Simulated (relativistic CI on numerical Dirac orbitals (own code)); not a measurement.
Po⁶⁺: computed level list

Calculated at this level of theory: Dirac-Coulomb-Breit CI, orbitals from a KLI potential per configuration, model QED, unscaled Slater integrals (own radial code, finite nucleus).

Configurations in the expansion (outside the closed core [Kr] 4d10 4f14 5s2): 5p⁶5d¹⁰, 5p⁶5d⁹6s, 5p⁶5d⁹5f, 5p⁶5d⁹6p, 5p⁶5d⁹5g, 5p⁶5d⁹6d, 5p⁶5d⁹7s, 5p⁶5d⁹7p, 5p⁶5d⁹6f, 5p⁶5d⁹7d, 5p⁶5d⁹8s, 5p⁶5d⁹8p, 5p⁵5d¹⁰5f, 5p⁶5d⁹7f, 5p⁵5d¹⁰5g, 5p⁵5d¹⁰6s. Double excitations out of closed p, d and f shells are left out; levels of such configurations are missing from the list, as are those of other unlisted configurations, and high levels can miss mixing partners.

| No. | Configuration | Term | J | E (eV) | % | Next component (%) | Landé g |
| --- | --- | --- | --- | --- | --- | --- | --- |
| 1 | 5p⁶5d¹⁰ | ¹S | 0 | 0.0000 | 100 |  |  |
| 2 | 5p⁶5d⁹6s | ³D | 3 | 24.1297 | 100 |  | 1.333 |
| 3 | 5p⁶5d⁹6s | ³D | 2 | 24.8029 | 58 | 42 ¹D | 1.096 |
| 4 | 5p⁶5d⁹6s | ³D | 1 | 27.6728 | 100 |  | 0.498 |
| 5 | 5p⁶5d⁹6s | ¹D | 2 | 28.2739 | 58 | 42 ³D | 1.069 |
| 6 | 5p⁶5d⁹6p | ³P° | 2 | 36.9029 | 67 | 24 ³D° | 1.366 |
| 7 | 5p⁶5d⁹6p | ³F° | 3 | 37.4530 | 50 | 33 ¹F° | 1.097 |
| 8 | 5p⁶5d⁹6p | ³F° | 2 | 40.6505 | 84 | 6 ¹D° | 0.750 |
| 9 | 5p⁶5d⁹6p | ³P° | 1 | 41.1443 | 56 | 39 ³D° | 1.083 |
| 10 | 5p⁶5d⁹6p | ³F° | 4 | 41.9312 | 100 |  | 1.250 |
| 11 | 5p⁶5d⁹6p | ¹D° | 2 | 42.5084 | 61 | 23 ³P° | 1.143 |
| 12 | 5p⁶5d⁹6p | ¹P° | 1 | 42.6994 | 82 | 15 ³P° | 1.061 |
| 13 | 5p⁶5d⁹6p | ³D° | 3 | 43.0099 | 74 | 26 ¹F° | 1.246 |
| 14 | 5p⁶5d⁹6p | ³P° | 0 | 44.6906 | 100 |  |  |
| 15 | 5p⁶5d⁹6p | ³F° | 3 | 45.8242 | 49 | 41 ¹F° | 1.073 |
| 16 | 5p⁶5d⁹6p | ³D° | 1 | 45.9102 | 58 | 29 ³P° | 0.853 |
| 17 | 5p⁶5d⁹6p | ³D° | 2 | 46.4166 | 56 | 25 ¹D° | 1.071 |
| 18 | 5p⁶5d⁹5f | ³P° | 0 | 56.6577 | 100 |  |  |
| 19 | 5p⁶5d⁹5f | ³P° | 1 | 57.0429 | 91 | 8 ³D° | 1.418 |
| 20 | 5p⁶5d⁹5f | ³P° | 2 | 57.6835 | 69 | 19 ³D° | 1.378 |
| 21 | 5p⁶5d⁹5f | ³H° | 6 | 57.9891 | 100 |  | 1.167 |
| 22 | 5p⁶5d⁹5f | ³H° | 5 | 58.3384 | 62 | 36 ¹H° | 1.023 |
| 23 | 5p⁶5d⁹6d | ³S | 1 | 58.6740 | 65 | 32 ³P | 1.800 |
| 24 | 5p⁶5d⁹5f | ³F° | 2 | 58.9007 | 38 | 38 ¹D° | 0.912 |
| 25 | 5p⁶5d⁹5f | ³D° | 3 | 58.9575 | 51 | 45 ³F° | 1.200 |
| 26 | 5p⁶5d⁹5f | ³F° | 4 | 59.1584 | 81 | 13 ³G° | 1.209 |
| 27 | 5p⁶5d⁹6d | ³G | 4 | 59.3097 | 53 | 44 ¹G | 1.035 |
| 28 | 5p⁶5d⁹5f | ¹G° | 4 | 59.3601 | 40 | 31 ³H° | 0.952 |
| 29 | 5p⁶5d⁹6d | ³D | 2 | 59.5029 | 46 | 46 ³P | 1.284 |
| 30 | 5p⁶5d⁹5f | ³G° | 5 | 59.5460 | 75 | 21 ¹H° | 1.151 |
| 31 | 5p⁶5d⁹6d | ³F | 3 | 59.7971 | 44 | 35 ³D | 1.131 |
| 32 | 5p⁶5d⁹6d | ¹P | 1 | 59.8200 | 56 | 25 ³D | 1.011 |
| 33 | 5p⁶5d⁹6d | ³G | 5 | 59.8482 | 100 |  | 1.200 |
| 34 | 5p⁶5d⁹5f | ¹F° | 3 | 59.9381 | 40 | 22 ³G° | 1.028 |
| 35 | 5p⁶5d⁹5f | ³D° | 1 | 60.3315 | 90 | 7 ³P° | 0.589 |
| 36 | 5p⁶5d⁹6d | ³D | 3 | 60.3632 | 48 | 42 ¹F | 1.146 |
| 37 | 5p⁶5d⁹6d | ¹D | 2 | 60.4071 | 51 | 30 ³P | 1.116 |
| 38 | 5p⁶5d⁹6d | ³F | 4 | 60.5529 | 82 | 16 ¹G | 1.206 |
| 39 | 5p⁶5d⁹6d | ³P | 0 | 61.2679 | 92 | 8 ¹S |  |
| 40 | 5p⁶5d⁹5f | ³D° | 2 | 61.4481 | 41 | 31 ³P° | 1.223 |
| 41 | 5p⁶5d⁹5f | ³H° | 4 | 61.8340 | 69 | 18 ¹G° | 0.868 |
| 42 | 5p⁶5d⁹5f | ¹H° | 5 | 62.1980 | 43 | 33 ³H° | 1.058 |
| 43 | 5p⁶5d⁹5f | ³F° | 2 | 62.4518 | 62 | 22 ¹D° | 0.820 |
| 44 | 5p⁶5d⁹6d | ¹P | 1 | 62.7888 | 43 | 27 ³D | 1.100 |
| 45 | 5p⁶5d⁹5f | ³F° | 3 | 62.8096 | 37 | 31 ³G° | 1.024 |
| 46 | 5p⁶5d⁹6d | ³G | 3 | 62.8604 | 82 | 16 ¹F | 0.797 |
| 47 | 5p⁶5d⁹5f | ³G° | 4 | 63.1095 | 46 | 36 ¹G° | 1.069 |
| 48 | 5p⁶5d⁹6d | ³D | 1 | 63.3566 | 46 | 43 ³P | 1.089 |
| 49 | 5p⁶5d⁹6d | ³F | 2 | 63.5042 | 53 | 36 ¹D | 0.861 |
| 50 | 5p⁶5d⁹5f | ¹F° | 3 | 63.5117 | 49 | 43 ³G° | 0.913 |
| 51 | 5p⁶5d⁹6d | ³G | 4 | 63.6115 | 46 | 40 ¹G | 1.058 |
| 52 | 5p⁶5d⁹7s | ³D | 3 | 63.7485 | 98 | 1 5p⁶5d⁹6d ³F | 1.327 |
| 53 | 5p⁶5d⁹6d | ³D | 2 | 63.8355 | 41 | 22 ³F | 1.086 |
| 54 | 5p⁶5d⁹7s | ¹D | 2 | 63.9227 | 50 | 38 ³D | 1.057 |
| 55 | 5p⁶5d⁹6d | ³F | 3 | 64.1059 | 50 | 29 ¹F | 1.097 |
| 56 | 5p⁶5d⁹6d | ¹S | 0 | 66.3299 | 87 | 8 ³P |  |
| 57 | 5p⁶5d⁹7s | ³D | 1 | 67.3276 | 100 |  | 0.498 |
| 58 | 5p⁶5d⁹7s | ³D | 2 | 67.4336 | 56 | 43 ¹D | 1.094 |
| 59 | 5p⁶5d⁹5f | ¹P° | 1 | 68.7016 | 68 | 15 5p⁶5d⁹6f ¹P° | 0.996 |
| 60 | 5p⁶5d⁹7p | ³P° | 2 | 68.7881 | 64 | 26 ³D° | 1.357 |
| 61 | 5p⁶5d⁹7p | ³F° | 3 | 68.9350 | 47 | 35 ¹F° | 1.096 |
| 62 | 5p⁶5d⁹7p | ³F° | 4 | 70.6926 | 100 |  | 1.250 |
| 63 | 5p⁶5d⁹7p | ¹D° | 2 | 70.8554 | 47 | 29 ³P° | 1.144 |
| 64 | 5p⁶5d⁹7p | ³P° | 1 | 70.9622 | 44 | 36 ¹P° | 1.158 |
| 65 | 5p⁶5d⁹7p | ³D° | 3 | 71.0831 | 75 | 24 ¹F° | 1.251 |
| 66 | 5p⁶5d⁹7p | ³F° | 2 | 72.4504 | 75 | 23 ¹D° | 0.751 |
| 67 | 5p⁶5d⁹7p | ¹P° | 1 | 72.7589 | 46 | 33 ³D° | 0.911 |
| 68 | 5p⁶5d⁹7p | ³P° | 0 | 73.9746 | 100 |  |  |
| 69 | 5p⁶5d⁹7p | ³F° | 3 | 74.3691 | 51 | 41 ¹F° | 1.069 |
| 70 | 5p⁶5d⁹7p | ³D° | 1 | 74.3751 | 54 | 39 ³P° | 0.924 |

Energies count from the lowest computed level; ° marks odd parity.

The mean weight of the leading LS term, summed over parents, in these 70 levels is 66 %, and that of the leading jj configuration (from the same eigenvectors) 90 %, so jj coupling describes them better and the LS labels are nominal.

At this charge configurations can still be misplaced by up to about 7 % of their energy. Levels and lines within the n = 5 or 6 shells can be off by up to 10 % or somewhat more, and those that change n by about 2 %, since core polarisation is missing. Levels that differ in their count of f electrons can be misplaced by several ten thousand cm⁻¹, since the correlation energy of f electrons is missing or only estimated; rates across such gaps can be off by orders of magnitude.

LS names give the leading component of a level, which can be under half, so a name can repeat, a term be missing and a line seem to break the LS rules.

Timing: the calculation behind this took 1.7 s of wall time on one thread of Arm Neoverse V2. The host was shared, so the time is rough.
